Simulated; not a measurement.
Calculated with an electronic-structure code (gas phase, PBE0-D4/def2-TZVP geometries, no zero-point term in ΔE). CCSD(T)/CBS is the MP2 limit (def2-TZVPP, def2-QZVPP) plus CCSD(T) − MP2 in def2-TZVPP, frozen cores. This one scheme is used for every species. Functionals use def2-TZVPP. def2 core potentials past Kr. For Te outer-core shells are correlated without core-valence functions, which leaves a few kJ/mol of doubt a bond. One conformer a species, not always the lowest.

Reaction (formal exchange of groups at a Te–C bond): `CC(=O)[Te][SiH3]` + `[CH3][AlH2]` → `[CH3][AlH][Te][SiH3]` + `CC=O`

```tsv
level	ΔE (kJ/mol)	difference from CCSD(T)/CBS
ωB97X-V	-140.1	0.5
PBE	-125.1	15.5
PBE0	-141.1	-0.5
HF/def2-TZVPP	-163.8	-23.2
MP2/def2-TZVPP	-143.1	-2.5
CCSD(T)/def2-TZVPP	-140.7	-0.1
HF/def2-QZVPP	-162.4	-21.8
SCS-MP2/def2-QZVPP	-141.6	-1.0
MP2/CBS(def2)	-142.9	-2.3
CCSD/CBS(def2)	-146.7	-6.1
CCSD(T)/CBS	-140.6	0
```

Largest T1 diagnostic among the species: 0.015.

In def2-TZVPP, CCSD(T) changes the Hartree–Fock value by +23.1 kJ/mol (the triples alone add +6.2 kJ/mol) and MP2 changes it by +20.8 kJ/mol. From PBE to PBE0 (25 % exact exchange), in def2-TZVPP and without D4, ΔE moves by −16.0 kJ/mol.

CCSD(T)/CBS has its own doubt, a few kJ/mol and more with outer-core shells, so smaller differences from it don't rank the levels.

Wall-clock times of runs on species here (7 to 11 atoms): PBE0-D4/def2-TZVPP single point (4 runs), 0.75 to 5.5 s each on 2 to 4 threads; CCSD(T)/def2-QZVPP single point, 6.2 min on 2 threads. They ran on Arm Neoverse V1 or Arm Neoverse V2 (where recorded). Some hosts were shared with other jobs. The program was a development build.
